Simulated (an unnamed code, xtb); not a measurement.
One start relaxed at several levels (xtb for GFN2-xTB, else the unnamed code in def2-TZVP; the unnamed code runs restricted): C5H10Si, drawn as C[Si][C@H]1C[C@@H]1C.

```xyz
16

C     -0.4677    -1.2998     1.6297
C      0.7275    -0.2079    -0.3766
C      0.1162    -0.0316     1.0072
Si     0.5981     1.3068    -1.4764
C      1.6302    -0.0359     0.8394
C     -1.0884     1.3400    -2.2746
H     -1.5310    -1.3954     1.3271
H     -0.4183    -1.2189     2.7353
H      0.0750    -2.2176     1.3149
H      0.7047    -1.2342    -0.8016
H     -0.3265     0.9579     1.2539
H      2.0990     0.9640     0.9615
H      2.1481    -0.9664     1.1565
H     -1.2265     0.4238    -2.8847
H     -1.8683     1.3804    -1.4866
H     -1.1722     2.2346    -2.9251
```
Charge 0, spin multiplicity 1.

Bonds are judged by distance (1.2 times the sum of covalent radii, 1.32 for bridging hydrogen, 1.5 where pieces are held stiffly; atoms across a flat four-ring of two O, N, S or halogen bridges, and doubly bridged s-block atoms, are not joined).

```
level                                                        first stationary point  lowering from it (kcal/mol)  final structure  point group   C–C bonds (Å)  C–Si bonds (Å)   C–H bonds (Å)  lowest mode (cm⁻¹)  rough cost (core-s, shared machine)
------------  ---------------------------------------------------------------------  ---------------------------  ---------------  -----------  --------------  --------------  --------------  ------------------  -----------------------------------
GFN2-xTB      very flat minimum (lowest mode 18 cm⁻¹; its symmetry is not resolved)                          0.0       same bonds           C1  1.491 to 1.509  1.904 to 1.924  1.081 to 1.090                  18                                    -
PBE                                                                         minimum                          0.0       same bonds           C1  1.482 to 1.555  1.874 to 1.915  1.092 to 1.106                  22                                  400
B3LYP (VWN5)                                                                minimum                          0.0       same bonds           C1               …               …               …                  34                                  700
```

**Question.** Estimate the withheld B3LYP (VWN5) entries.

**Answer.** 
- B3LYP (VWN5), C–C bonds (Å): 1.477 to 1.542
- B3LYP (VWN5), C–Si bonds (Å): 1.872 to 1.911
- B3LYP (VWN5), C–H bonds (Å): 1.083 to 1.097

GFN2-xTB: Another start of this set ends 29.3 kcal/mol lower at this level (C[SiH]1CC=CC1; Cs).
PBE: Another start of this set ends 46.4 kcal/mol lower at this level (C[SiH]1CC=CC1; Cs).
B3LYP (VWN5): Another start of this set ends 48.1 kcal/mol lower at this level (C[SiH]1CC=CC1; Cs).
